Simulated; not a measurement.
S, 16 electrons, occupied as [Ne] 3s1 3p4 4s1 (not the ground configuration). All-electron calculation, non-relativistic Kohn-Sham, Wu-Cohen GGA, spin-polarised, spherical densities, point nucleus; open shells are filled with parallel spins first. Program: a radial shooting solver on a logarithmic mesh with Libxc functionals.

Normalised radial functions P(r) = r R(r), r in bohr:

r           3p up
0.008475   0.0026
0.0113     0.0045
0.01508    0.0078
0.01995    0.0132
0.0266     0.0222
0.0352     0.0364
0.04695    0.0590
0.06212    0.0920
0.08285    0.1398
0.1096     0.2001
0.1462     0.2711
0.195      0.3360
0.258      0.3669
0.3442     0.3291
0.4554     0.1950
0.6073    -0.0472
0.8036    -0.3440
1.072     -0.6265
1.418     -0.7749
1.891     -0.7273
2.523     -0.5192
3.338     -0.2825
4.452     -0.1110
5.89      -0.0314
7.856     -0.0051
10.39     -0.0004
13.86     0.0000
18.34     0.0000
24.47     0.0000

3p up: eigenvalue -13.257 eV, 1 radial node at r = 0.578 bohr, <r> = 1.87 bohr, 90 % of the charge inside 2.89 bohr.

Timing: the run behind this took 0.12 s of wall time on one thread (processor not recorded).
